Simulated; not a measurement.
Pa2+, configuration [Rn] 5f2 6d1. Calculated with a radial shooting solver on a logarithmic mesh with Libxc functionals: Dirac Kohn-Sham, AM05, spin-unpolarised, spherical densities, finite nucleus; open shells are shared between the two j in proportion to 2j + 1; Fermi nuclear charge, rms radius 5.6995 fm.

Normalised radial functions P(r) = r R(r) (large component), r in bohr:

| r | 5f5/2 | 6d5/2 |
|---|---|---|
| 0.000751 | 0.0000 | 0.0000 |
| 0.0008743 | 0.0000 | 0.0000 |
| 0.001018 | 0.0000 | 0.0000 |
| 0.001194 | 0.0000 | 0.0000 |
| 0.001391 | 0.0000 | 0.0000 |
| 0.001619 | 0.0000 | 0.0000 |
| 0.0019 | 0.0000 | 0.0000 |
| 0.002211 | 0.0000 | 0.0000 |
| 0.002575 | 0.0000 | 0.0001 |
| 0.003021 | 0.0000 | 0.0001 |
| 0.003517 | 0.0000 | 0.0001 |
| 0.004095 | 0.0000 | 0.0002 |
| 0.004805 | 0.0000 | 0.0004 |
| 0.005594 | 0.0000 | 0.0005 |
| 0.006512 | 0.0000 | 0.0008 |
| 0.007642 | 0.0000 | 0.0013 |
| 0.008897 | 0.0001 | 0.0019 |
| 0.01036 | 0.0001 | 0.0028 |
| 0.01215 | 0.0002 | 0.0043 |
| 0.01415 | 0.0004 | 0.0063 |
| 0.01647 | 0.0007 | 0.0091 |
| 0.01933 | 0.0012 | 0.0134 |
| 0.0225 | 0.0020 | 0.0191 |
| 0.0262 | 0.0033 | 0.0267 |
| 0.03074 | 0.0055 | 0.0373 |
| 0.03579 | 0.0089 | 0.0501 |
| 0.04167 | 0.0143 | 0.0657 |
| 0.04889 | 0.0230 | 0.0846 |
| 0.05692 | 0.0355 | 0.1036 |
| 0.06627 | 0.0535 | 0.1214 |
| 0.07776 | 0.0804 | 0.1349 |
| 0.09053 | 0.1150 | 0.1382 |
| 0.1054 | 0.1592 | 0.1269 |
| 0.1237 | 0.2153 | 0.0950 |
| 0.144 | 0.2746 | 0.0443 |
| 0.1676 | 0.3333 | -0.0223 |
| 0.1967 | 0.3840 | -0.0986 |
| 0.229 | 0.4085 | -0.1605 |
| 0.2666 | 0.3968 | -0.1934 |
| 0.3128 | 0.3340 | -0.1797 |
| 0.3642 | 0.2220 | -0.1150 |
| 0.424 | 0.0627 | -0.0080 |
| 0.4975 | -0.1419 | 0.1253 |
| 0.5792 | -0.3497 | 0.2378 |
| 0.6743 | -0.5452 | 0.3024 |
| 0.7913 | -0.7110 | 0.2926 |
| 0.9212 | -0.8127 | 0.2030 |
| 1.072 | -0.8531 | 0.0487 |
| 1.258 | -0.8341 | -0.1529 |
| 1.465 | -0.7695 | -0.3466 |
| 1.706 | -0.6742 | -0.5104 |
| 2.002 | -0.5560 | -0.6252 |
| 2.33 | -0.4398 | -0.6672 |
| 2.713 | -0.3300 | -0.6446 |
| 3.183 | -0.2291 | -0.5644 |
| 3.706 | -0.1515 | -0.4544 |
| 4.314 | -0.0928 | -0.3331 |
| 5.063 | -0.0501 | -0.2146 |
| 5.894 | -0.0249 | -0.1250 |
| 6.861 | -0.0109 | -0.0634 |
| 8.052 | -0.0038 | -0.0261 |
| 9.374 | -0.0012 | -0.0092 |

5f5/2: eigenvalue -15.377 eV, 1 radial node at r = 0.446 bohr, <r> = 1.52 bohr, 90 % of the charge inside 2.48 bohr. 6d5/2: eigenvalue -13.651 eV, 3 radial nodes at r = 0.160, 0.428, 1.12 bohr, <r> = 2.84 bohr, 90 % of the charge inside 4.23 bohr.

Time and hardware: the calculation behind this took 0.24 s of wall time on one thread (processor not recorded).
